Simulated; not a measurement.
Frontier orbitals of CH$_{3}$NSSi (`N#CS[SiH3]`).

```xyz
7

N     1.724    0.540    2.083
C     1.320    0.796    1.031
S     0.751    1.193   -0.502
Si   -0.721   -0.400   -0.615
H    -1.706   -0.232    0.476
H    -1.335   -0.191   -1.946
H    -0.033   -1.707   -0.527
```

Total charge 0; spin multiplicity 1. Geometry: relaxed with PBE0-D4/def2-TZVP. Basis def2-TZVPP, the Gaussian-basis code of the program.

A caution on the coupled-cluster cation, which keeps the state that its UHF reference found: spin contamination of the cation.

| functional | HOMO (eV) | LUMO (eV) | gap (eV) |
| --- | --- | --- | --- |
| PBE | -6.87 | -1.81 | 5.06 |
| B97M-V | -7.22 | -1.57 | 5.65 |
| PBE0 | -8.07 | -0.89 | 7.18 |
| B3LYP | -7.83 | -1.10 | 6.73 |
| r2SCAN0 | -8.25 | -0.70 | 7.55 |
| HSE06 (plane-wave form) | -7.67 | -1.27 | 6.40 |
| BHLYP | -9.12 | 0.07 | 9.19 |
| CAM-B3LYP | -9.35 | 0.16 | 9.51 |
| ωB97M-V | -10.18 | 0.94 | 11.12 |

Question: What is the vertical ionisation energy at frozen-core CCSD(T)/CBS(def2)? (Best estimate.)

Answer: The calculation gave: 10.52 eV (T1 of the cation 0.036).

A quarter of exact exchange (PBE0) shifts PBE's HOMO by −1.19 eV and its LUMO by +0.91 eV; full exchange at long range (ωB97M-V) shifts them by −3.31 and +2.74 eV. The gap opens from 5.07 to 11.12 eV, since occupied levels lose self-interaction and empty ones feel all the electrons. A positive LUMO is unbound and depends on the basis. −ε(HOMO) differs from that ionisation energy by −3.64 eV with PBE and −0.33 eV with ωB97M-V.

B3LYP here is the variant with VWN-RPA as its local correlation; programs differ in this.

Wall-clock times of runs on this molecule (7 atoms): PBE0-D4/def2-TZVPP single point, 2.1 s; B97M-V/def2-TZVPP single point, 4.2 s; wB97M-V/def2-TZVPP single point, 6.5 s; PBE0-D4/def2-TZVP relaxation, 17 s; CCSD(T)/def2-TZVPP single point, 26 s; PBE0-D4/def2-TZVP vibrational analysis, 98 s. They ran on 2 threads of Intel Xeon Platinum 8488C. The hosts were shared, and the program was a development build.
